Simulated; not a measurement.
Species: U II. Configuration: [Hg] 5f4 6p5 7s2 (not the ground configuration). Calculated with a radial shooting solver on a logarithmic mesh with Libxc functionals: scalar-relativistic Kohn-Sham, exchange-only PBE, spin-polarised, spherical densities, point nucleus; open shells are filled with parallel spins first (spin-orbit coupling, left out, can overturn this in heavy ions).

Local quantities along the radius. ELF = 1/(1 + alpha^2) is the electron localisation function; alpha = (tau - tau_W)/tau_unif compares the Pauli kinetic energy density with that of the uniform gas (summed over spins). tau is taken from the large components.

```
   r/bohr * ELF (the largest magnitude, 1, reaches the edge; | marks zero)
 0.001036 |                                                      *
 0.001416 |                                                      *
 0.001949 |                                                      *
 0.002684 |                                                      *
 0.003697 |                                                      *
  0.00505 |                                                      *
 0.006955 |                                                    *
 0.009578 |                                               *
  0.01319 |                                *
  0.01816 |                  *
  0.02482 |                       *
  0.03417 |                                     *
  0.04706 |                                      *
  0.06481 |                      *
  0.08854 |                       *
   0.1219 |                                      *
   0.1679 |                         *
   0.2312 |                     *
   0.3185 |                                      *
   0.4351 |                        *
   0.5991 |                      *
   0.8251 |                                  *
    1.136 |                      *
    1.552 |                           *
    2.138 |                     *
    2.944 |         *
    4.054 |                          *
    5.583 |                                              *
    7.627 |                                            *
     10.5 |          *
```

On this mesh the ELF has minima near r = 0.018, 0.076, 0.20, 0.51, 1.1, 2.9 bohr, which separate the shells, and maxima near 0.040 (0.74), 0.12 (0.70), 0.32 (0.72), 0.83 (0.63), 1.8 (0.51), 6.5 (0.87).

Time and hardware: the run behind this needed 0.4 s on one thread of Intel Xeon Platinum 8375C. The host was shared with other jobs, which can slow a run.
